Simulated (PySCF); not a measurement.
Cl2Sb (SMILES [Cl][Sb+][Cl]), charge +1, singlet, at a GFN2-xTB geometry (all electrons, no relativity); B3LYP/3-21G in PySCF.

A correct input:

Input for PySCF:
```python
from pyscf import gto, scf, dft

mol = gto.Mole()
mol.atom = '''
    Sb    0.377501   -0.020336    0.458054
    Cl    0.770668    0.353973   -1.774531
    Cl   -1.903172   -0.292964    0.400369
'''
mol.basis = '3-21g'
mol.charge = 1
mol.spin = 0
mol.verbose = 4
mol.build()

mf = dft.RKS(mol)
mf.xc = 'b3lyp'
mf.kernel()
```

It converges to -7204.00822 Eh.

Edit:
```diff
 mol.charge = 1
-mol.spin = 0
+mol.spin = 2
 mol.build()
-mf = dft.RKS(mol)
+mf = dft.UKS(mol)
 mf.xc = 'b3lyp'
```

Problem. Predict the outcome of the edited job.

Solution. The spin was typed as 2, another state of the same parity. The run ends without an error, but with the wrong result: -7203.91964 Eh against -7204.00822 Eh for the correct input (55.58 kcal/mol). Signs: electrons (alpha, beta) 43, 41 in place of 42, 42; <S^2> 2.01 in place of 0.00.

Edit:
```diff
 mol.atom = '''
-    Sb    0.377501   -0.020336    0.458054
-    Cl    0.770668    0.353973   -1.774531
-    Cl   -1.903172   -0.292964    0.400369
+Sb    0.71337431   -0.03843015    0.86559716
+Cl    1.45635172    0.66891223   -3.35337846
+Cl   -3.59647466   -0.55362180    0.75658698
 '''
```

Problem. What does the program do after this edit?

Solution. Coordinates in bohr were typed where the program reads ångström. The run doesn't converge: `SCF not converged.`.

Edit:
```diff
 mol.atom = '''
-    Sb    0.377501   -0.020336    0.458054
-    Cl    0.770668    0.353973   -1.774531
-    Cl   -1.903172   -0.292964    0.400369
+Sb    0,37750143   -0.02033636    0.45805429
+Cl    0.77066814    0.35397311   -1.77453146
+Cl   -1.90317243   -0.29296404    0.40036859
 '''
```

Problem. What does the program do after this edit?

Solution. A coordinate of atom 1 has a decimal comma. The run doesn't converge: `SCF not converged.`.

Edit:
```diff
 mf = dft.RKS(mol)
-mf.xc = 'b3lyp'
+mf.xc = 'b3lyyp'
 mf.kernel()
```

Problem. What happens when this is run?

Solution. The functional is misspelt as b3lyyp. The program stops before any SCF cycle: `KeyError: "LibXCFunctional: name 'B3LYYP' not found."`.
